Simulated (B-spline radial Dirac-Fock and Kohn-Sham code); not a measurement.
**Scattering functions of As⁵⁺**

System: arsenic as As⁵⁺ in the configuration [Ar] 3d10, inside a Watson sphere of charge -5 and radius 2 Å (a model of the Madelung potential; inside it an electron's potential energy is raised by 36.0 eV).

Input of the calculation (task.json; shells as n, l, electrons):

```json
{"items": [{
  "Z": 33,
  "q": 5,
  "cfg": [[1, 0, 2], [2, 0, 2], [2, 1, 6], [3, 0, 2], [3, 1, 6], [3, 2, 10]],
  "A": 75,
  "rrms": 4.0968,
  "watson": [-5, 2.0],
  "do": ["scatter"],
  "s": [0.0, 0.05, 0.1, 0.15, 0.2, 0.25, 0.3, 0.35, 0.4, 0.45, 0.5, 0.6, 0.7, 0.8, 0.9, 1.0, 1.1, 1.2, 1.4, 1.6, 1.8, 2.0, 2.5, 3.0, 3.5, 4.0, 5.0, 6.0],
  "pz": [0, 0.1, 0.14, 0.2, 0.29, 0.41, 0.59, 0.84, 1.2, 1.7, 2.4, 3.5, 4.9, 7.0, 10.0, 14.0, 20.0, 29.0, 41.0, 59.0, 84.0],
  "hv_scatter": [2000, 5000, 8047.8, 10000, 17479.3, 20000, 100000, 200000]
}]}
```

Command: `python xray_run.py task.json out`

Model: relativistic Hartree-Fock (Dirac-Fock) wave functions, averaged over the configuration. Program: a radial B-spline solver. f₀ is the Fourier transform of the spherical electron density, S the Waller-Hartree incoherent function, and s = sin θ/λ. The electron scattering factor follows from the Mott-Bethe formula f_e = 0.023934 Å⁻¹·(Z − f₀)/s².

```csv
s (Å⁻¹),f₀,S,f_e (Å)
0,28.000,0.000,–
0.05,27.833,0.162,49.468
0.1,27.342,0.630,13.542
0.15,26.556,1.359,6.855
0.2,25.519,2.285,4.476
0.25,24.286,3.339,3.337
0.3,22.916,4.459,2.682
0.35,21.466,5.598,2.254
0.4,19.988,6.722,1.946
0.45,18.527,7.811,1.711
0.5,17.119,8.855,1.520
0.6,14.557,10.791,1.226
0.7,12.412,12.524,1.006
0.8,10.701,14.062,0.834
0.9,9.378,15.413,0.698
1,8.377,16.591,0.589
1.1,7.623,17.611,0.502
1.2,7.050,18.494,0.431
1.4,6.235,19.932,0.327
1.6,5.637,21.059,0.256
1.8,5.113,21.979,0.206
2,4.612,22.751,0.170
2.5,3.464,24.210,0.113
3,2.577,25.164,0.081
3.5,1.985,25.786,0.061
4,1.620,26.210,0.047
5,1.251,26.767,0.030
6,1.061,27.143,0.021
```

f₀ starts at the number of electrons, 28, and has fallen to half at s ≈ 0.63 Å⁻¹. The sum of ⟨r²⟩ over the electrons is 9.116 bohr². For an ion f_e diverges as s goes to zero, because of the net charge.
